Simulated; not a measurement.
Numerical settings for neutral uranium, [Rn] 5f3 6d1 7s2. Calculated with a radial shooting solver on a logarithmic mesh with Libxc functionals: scalar-relativistic Kohn-Sham, LDA (Slater exchange, Perdew-Wang correlation), spin-polarised, spherical densities, finite nucleus; open shells are filled with parallel spins first (spin-orbit coupling, left out, can overturn this in heavy ions); Fermi nuclear charge, rms radius 5.8571 fm. The defaults (mesh step 0.008 in ln r, mesh end at 40 bohr or more with all orbitals vanishing there, Anderson mixing 0.5 over 9 steps, residual threshold near 1e-9 with the energy settled to 1e-9 hartree or 1e-11 of itself, here a cap of 78 iterations) give E = -27947.560 hartree and 6d at -2.798 eV in 14 iterations. Run on one thread of a shared host, so times are rough (Intel(R) Xeon(R) 6975P-C): 0.26 s of CPU time, 0.27 s wall, 14 iterations on 2440 mesh points. Changes against that run (0 stands for a change within the tolerance of the run):

[
 {"setting": "mesh step in ln r 0.005", "iterations": "14", "converged": "yes", "E (mhartree)": "0", "e(6d) (meV)": "0", "CPU (s)": "0.4"},
 {"setting": "mesh step in ln r 0.003", "iterations": "14", "converged": "yes", "E (mhartree)": "0", "e(6d) (meV)": "0", "CPU (s)": "0.67"},
 {"setting": "mesh step in ln r 0.02", "iterations": "14", "converged": "yes", "E (mhartree)": "+0.00239", "e(6d) (meV)": "0", "CPU (s)": "0.11"},
 {"setting": "residual threshold 0.1", "iterations": "10", "converged": "yes", "E (mhartree)": "0", "e(6d) (meV)": "-0.0671", "CPU (s)": "0.21"},
 {"setting": "residual threshold 0.01", "iterations": "10", "converged": "yes", "E (mhartree)": "0", "e(6d) (meV)": "-0.0671", "CPU (s)": "0.21"},
 {"setting": "mixing 2.5", "iterations": "24", "converged": "yes", "E (mhartree)": "0", "e(6d) (meV)": "0", "CPU (s)": "0.44"},
 {"setting": "linear mixing, mixing 0.8", "iterations": "78", "converged": "no", "E (mhartree)": "+5.79e+03", "e(6d) (meV)": "+1.26e+03", "CPU (s)": "2.2"},
 {"setting": "linear mixing, mixing 1", "iterations": "78", "converged": "no", "E (mhartree)": "+1.52e+06", "e(6d) (meV)": "+2.81e+03", "CPU (s)": "4.5"},
 {"setting": "mixing history 3", "iterations": "16", "converged": "yes", "E (mhartree)": "0", "e(6d) (meV)": "0", "CPU (s)": "0.28"},
 {"setting": "iteration cap 2", "iterations": "2", "converged": "no", "E (mhartree)": "-899", "e(6d) (meV)": "-1.8e+03", "CPU (s)": "0.06"}
]

No run marked as converged misses the energy by more than 1 mhartree. A mesh that ends early acts as a hard wall.
